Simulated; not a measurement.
C2H5O2 (SMILES CC(O)=[OH+]), charge +1, singlet, at a GFN2-xTB geometry. Base run: the program with BLYP/cc-pVTZ.

The input:
Input:
```yaml
crystal:
  periodic: [false, false, false]
  atoms:
    - {symbol: C, position_ang: [-1.39570971, 0.14320355, 0.06747928]}
    - {symbol: C, position_ang: [0.05945850, -0.01483349, -0.01819422]}
    - {symbol: O, position_ang: [0.54848620, -0.53355710, -1.06388824]}
    - {symbol: O, position_ang: [0.86748398, 0.34875759, 0.91255762]}
    - {symbol: H, position_ang: [-1.65979534, 1.20213003, 0.13754680]}
    - {symbol: H, position_ang: [-1.87942432, -0.28228953, -0.80945305]}
    - {symbol: H, position_ang: [-1.78832724, -0.33509193, 0.96785289]}
    - {symbol: H, position_ang: [1.52455054, -0.62526117, -1.09983415]}
    - {symbol: H, position_ang: [0.49274207, 0.74868836, 1.71882199]}
basis:
  gaussian:
    orbitals: cc-pVTZ
hamiltonian:
  xc: blyp
total_charge: 1
```

Each row names what was changed in the base input (with any setting that the change needs).

```
change                                                            ΔE vs base (mEh)
----------------------------------------------------------------  ----------------
base                                                                         0.000
point_charge = charge:-1.0 position_ang:-1.9551, -4.4878, 2.3521           -94.906
lower_state_search = full                                                    0.000
fitting.mean_field = cc-pVTZ-JKFIT                                          -0.040
forces = on                                                                  0.000
final_grid = 4, 8, 17                                                        0.020
point_charge = charge:0.5 position_ang:-5.2373, 1.4109, -1.6035             46.912
fitting.mean_field = def2-universal-JKFIT                                      ___
nuclear_model = gaussian                                                     0.032
final_grid = 6, 12, 29                                                       0.010
point_charge = charge:1.0 position_ang:-1.2966, -3.0464, -4.135             90.893
```

### Question
Complete the blanks.

### Answer

- fitting.mean_field = def2-universal-JKFIT, ΔE vs base (mEh): -0.121
